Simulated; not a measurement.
```yaml
crystal:
  periodic: [false, false, false]
  atoms:
    - {symbol: C, position_ang: [-3.420355, -1.322963, 0.273538]}
    - {symbol: C, position_ang: [-2.375913, -0.207730, 0.339861]}
    - {symbol: C, position_ang: [-1.687888, 0.050717, -1.004420]}
    - {symbol: C, position_ang: [-0.648697, 1.168634, -0.993872]}
    - {symbol: N, position_ang: [0.456863, 0.926057, -0.065946]}
    - {symbol: C, position_ang: [1.244470, 1.920310, 0.507870]}
    - {symbol: C, position_ang: [2.375246, 1.321581, 0.994528]}
    - {symbol: N, position_ang: [2.273745, -0.039516, 0.720382]}
    - {symbol: C, position_ang: [3.346502, -1.013579, 0.797924]}
    - {symbol: C, position_ang: [1.165100, -0.242876, -0.052010]}
    - {symbol: H, position_ang: [-4.222078, -1.082701, -0.455726]}
    - {symbol: H, position_ang: [-3.902902, -1.492239, 1.257372]}
    - {symbol: H, position_ang: [-2.964220, -2.283532, -0.046177]}
    - {symbol: H, position_ang: [-2.851684, 0.735121, 0.692754]}
    - {symbol: H, position_ang: [-1.610144, -0.457165, 1.107099]}
    - {symbol: H, position_ang: [-1.211931, -0.876367, -1.395035]}
    - {symbol: H, position_ang: [-2.446350, 0.323956, -1.769572]}
    - {symbol: H, position_ang: [-0.189967, 1.261129, -2.004962]}
    - {symbol: H, position_ang: [-1.107405, 2.135970, -0.703559]}
    - {symbol: H, position_ang: [0.923298, 2.965719, 0.533077]}
    - {symbol: H, position_ang: [3.230679, 1.740700, 1.532293]}
    - {symbol: H, position_ang: [2.975327, -1.966052, 1.226243]}
    - {symbol: H, position_ang: [4.153037, -0.620271, 1.443001]}
    - {symbol: H, position_ang: [3.720326, -1.197583, -0.235223]}
    - {symbol: H, position_ang: [0.722931, -1.228568, -0.216204]}
    - {symbol: Br, position_ang: [2.052029, -0.518741, -2.483226]}
basis:
  gaussian: {orbitals: "6-31G*"}
hamiltonian: {xc: {name: HF}}
correlation: {active_space: {window: {electrons: 6, orbitals: 2}}}
scf: {omitted_lower_state_checks: [starts]}
```

```sh
$ dft run in.yaml --threads 4 --pin off --events-out ev --progress --plain --max-ram 6963MiB
```

Output, abridged:

```
Functional definition: HF
  name "HF"
  cite "Fock, Z. Phys. 61, 126 (1930) doi:10.1007/BF01340294"
  parent pbe
  exchange = exact_x
  correlation = 0
these checks for a lower state are left out or cut short: starts
2246 factors; integrals over basis functions are off by at most 9.1e-4 eV
mean field evaluation 1: about -81429.2049 eV, gradient 4.0e1 eV
mean field evaluation 2: about -81429.3566 eV, gradient 4.0e1 eV
mean field evaluation 4: about -81434.4532 eV, gradient 6.3e0 eV
mean field evaluation 8: about -81434.5298 eV, gradient 2.0e-1 eV
mean field -81434.53022529 eV, -2992.6637874722 hartree, gradient 4.7e-6 eV, S^2 0.000000; 0 other end points of the search recorded, 0 dependent functions left out
reference -81434.53022529 eV, -2992.6637874722 hartree; 56, 56 occupied and 159, 159 virtual orbitals, 2246 factors
Error: 6 electrons in 2 orbitals form no window around the highest filled level of the reference
```

Q: What is wrong with this run?

A: The active space doesn't fit the electrons. The run stopped with an error.

The run behind this (26 atoms in its input) lasted 3.4 s of wall time on 4 threads of Arm Neoverse V2. The host was shared, and the program was a development build.
